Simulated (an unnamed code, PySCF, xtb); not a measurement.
Gas-phase reaction 2 R1 + R2 + R3 + 2 R4 → 5 P1 + P2, each structure at its B3LYP-D3(BJ)/def2-SVP stationary point, reached from a drawn start (curvature not checked).
R1: CH4 (SMILES C), charge 0, multiplicity 1.
P1, H2 (SMILES [H][H]) (charge 0, multiplicity 1):
```xyz
2

H      0.000     0.000     0.380
H      0.000     0.000    -0.380
```
R2: H2O (SMILES O), charge 0, multiplicity 1.
R3, HF (SMILES F) (charge 0, multiplicity 1):
| atom | x (Å) | y (Å) | z (Å) |
|---|---|---|---|
| F | 0.0000 | 0.0000 | 0.4624 |
| H | 0.0000 | 0.0000 | -0.4624 |
R4: SiH4 (SMILES [SiH4]), charge 0, multiplicity 1.
P2: C2H9FOSi2 (SMILES C[Si](C)(F)O[SiH3]), charge 0, multiplicity 1.

P less R. No zero-point or thermal terms. One arrangement of each flexible species, with no search for the lowest.

Correlated levels freeze the cores. CBS: X⁻³ extrapolation of the correlation energy, Hartree–Fock from the larger set.

Codes used: the unnamed code with Gaussian orbitals; PySCF for the D3/D4 terms; xtb for the GFN methods. Each number belongs to the level named beside it.

The comparison value is -60.04 kcal/mol (MP2/CBS(cc-pV(T+d)Z, cc-pV(Q+d)Z) + ΔCCSD(T)/cc-pV(T+d)Z). It is a level with limits of its own, not the exact answer.

Problem. Order these levels by how close they come to the comparison value for the reaction energy, closest first: HF/cc-pV(D+d)Z, PBE/def2-TZVPP, PBE0-D3(BJ)/def2-TZVPP, GFN2-xTB, wB97M-V/def2-TZVPP. Give each level's value less the comparison value.

Solution. wB97M-V/def2-TZVPP (-0.34 kcal/mol), PBE0-D3(BJ)/def2-TZVPP (6.46 kcal/mol), PBE/def2-TZVPP (8.95 kcal/mol), HF/cc-pV(D+d)Z (27.13 kcal/mol), GFN2-xTB (39.20 kcal/mol)
